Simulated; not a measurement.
Consider the ligand exchange at a B–C bond: `BC1(O)CC1` + `C[SiH2][SiH2]S` → `BS[SiH2][SiH2]C` + `OC1CC1`.

Gas-phase electronic energies from the program, PBE0-D4/def2-TZVP geometries. CCSD(T)/CBS is the MP2 limit (def2-TZVPP, def2-QZVPP) plus CCSD(T) − MP2 in def2-TZVPP, frozen cores. Functionals use def2-TZVPP. B3LYP here is the variant with VWN-RPA as its local correlation; programs differ in this. One conformer a species, not always the lowest.

CCSD(T)/CBS gives -65.6 kJ/mol.

(1) Another level gave -61.9 kJ/mol. Which?
A. B3LYP-D4/def2-TZVPP
B. PBE-D4/def2-TZVPP
C. HF/def2-TZVPP
D. ωB97M-V/def2-TZVPP

Largest T1 diagnostic among the species: 0.014.

Results:

(1) D. ωB97M-V -61.9, B3LYP-D4 -70.1, PBE-D4 -56.8, HF/def2-TZVPP -93.1 kJ/mol.

From PBE to PBE0 (25 % exact exchange), in def2-TZVPP and without D4, ΔE moves by −5.8 kJ/mol. In def2-TZVPP, CCSD(T) changes the Hartree–Fock value by +27.0 kJ/mol (the triples alone add +5.0 kJ/mol) and MP2 changes it by +30.2 kJ/mol.

CCSD(T)/CBS has its own doubt, a few kJ/mol and more with outer-core shells, so smaller differences from it don't rank the levels.

Wall-clock times of runs on species here (10 to 14 atoms): PBE-D4/def2-TZVPP single point (4 runs), 1.2 to 2.9 s each; CCSD(T)/def2-TZVPP single point (4 runs), 28 s to 4.2 min each. They ran on 4 threads of various AMD EPYC, Arm Neoverse and Intel Xeon processors. The hosts were shared, so the times are rough. The program was a development build.
